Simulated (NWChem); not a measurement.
```json
[
 {"": "A", "SMILES": "C[O][Bi]([F])[F]", "formula": "CH3BiF2O", "geometry optimised at": "PBE0/def2-SVP"},
 {"": "B", "SMILES": "O[SiH](F)O", "formula": "SiH3O2F", "geometry optimised at": "PBE0/def2-SVP"},
 {"": "C", "SMILES": "O[SiH2]O", "formula": "SiH4O2", "geometry optimised at": "PBE0/def2-SVP"},
 {"": "D", "SMILES": "O[SiH](O)Cl", "formula": "SiH3O2Cl", "geometry optimised at": "PBE0/def2-SVP"}
]
```

Question: Rank by static isotropic polarisability, lowest first, as NWChem gives it at B3LYP/def2-SVPD; def2 core potentials past Kr. Flexible species stand in one conformer each, which need not be the lowest.

Answer: B (33.5 bohr³), C (35.8 bohr³), D (47.5 bohr³), A (58.8 bohr³)
